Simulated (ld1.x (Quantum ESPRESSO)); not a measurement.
# Es TM: all-electron and pseudo phase curves

Es (Z = 99), norm-conserving Troullier–Martins (Kleinman–Bylander form), made with ld1.x (Quantum ESPRESSO) 7.5 (PBE, scalar-relativistic). Core [Rn], reference 5f11 6d0 7s1.5 7p0.5. Waves: 7s (bound): rc 2.50 bohr; 7p (bound): rc 3.65 bohr; 5f (bound): rc 1.25 bohr; 6d (bound, empty): rc 2.50 bohr. Local part: the d channel. Core correction: none.

The phase is arctan(r·u′/u) with u = r·R(r), unwrapped; energies in Ry, scanned from -2 to 5 Ry. A pole is an energy at which the radial function vanishes at the test radius. The pseudo phase is shifted by a multiple of π to meet the all-electron one at the reference energy, and phase errors are pseudo minus all-electron; the curves can meet again beyond the range given. Levels narrower than the energy grid can be missing from the lists of poles. Where the grid stepped over a known ghost or core level, its pole and its step of π were put in at the level’s energy.

| channel | radius (bohr) | reference energy (Ry) | poles, all-electron | poles, pseudo | unbroken range about the reference energy with phases within 0.05 rad | phase error 1 Ry above the reference energy (rad) |
| --- | --- | --- | --- | --- | --- | --- |
| s | 3.95 | -0.34 | 0.35, 4.21 | -0.55, 0.39, 4.09 | -0.5 to 1.4 | +0.015 |
| p | 3.95 | -0.09 | -1.86, 1.39 | 0.17, 1.61 | -1.8 to 0.0 | -3.080 |
| d | 3.95 | -0.09 | 0.24, 3.07 | 0.24, 3.00 | below 1.3 | -0.005 |
| f | 3.95 | -0.40 | -0.39, 2.08 | -0.39, 2.16 | below 0.8 | +0.012 |

Note: ghost state, extra bound levels that the all-electron valence spectrum of the same l lacks: s at -7.5 eV. A true bound ghost makes a file unfit for plane-wave use.

Phases in the s channel:

| E (Ry) | all-electron | pseudo |
| --- | --- | --- |
| -2.00 | 1.359 | 4.500 |
| -1.76 | 1.338 | 4.478 |
| -1.52 | 1.309 | 4.448 |
| -1.28 | 1.266 | 4.403 |
| -1.04 | 1.193 | 4.327 |
| -0.80 | 1.043 | 4.165 |
| -0.56 | 0.570 | 3.187 |
| -0.32 | -0.770 | -0.770 |
| -0.08 | -1.325 | -1.317 |
| 0.16 | -1.498 | -1.487 |
| 0.40 | -1.586 | -1.574 |
| 0.64 | -1.647 | -1.633 |
| 0.88 | -1.703 | -1.683 |
| 1.12 | -1.765 | -1.737 |
| 1.36 | -1.851 | -1.805 |
| 1.60 | -2.001 | -1.911 |
| 1.84 | -2.364 | -2.127 |
| 2.08 | -3.360 | -2.752 |
| 2.32 | -4.132 | -3.852 |
| 2.56 | -4.393 | -4.302 |
| 2.80 | -4.508 | -4.470 |
| 3.04 | -4.574 | -4.556 |
| 3.28 | -4.618 | -4.609 |
| 3.52 | -4.649 | -4.647 |
| 3.76 | -4.675 | -4.678 |
| 4.00 | -4.696 | -4.703 |
| 4.24 | -4.714 | -4.728 |
| 4.48 | -4.732 | -4.753 |
| 4.72 | -4.749 | -4.782 |
| 4.96 | -4.767 | -4.819 |

Timing: the calculation behind this took 4.1 s of wall time on one thread (processor not recorded).
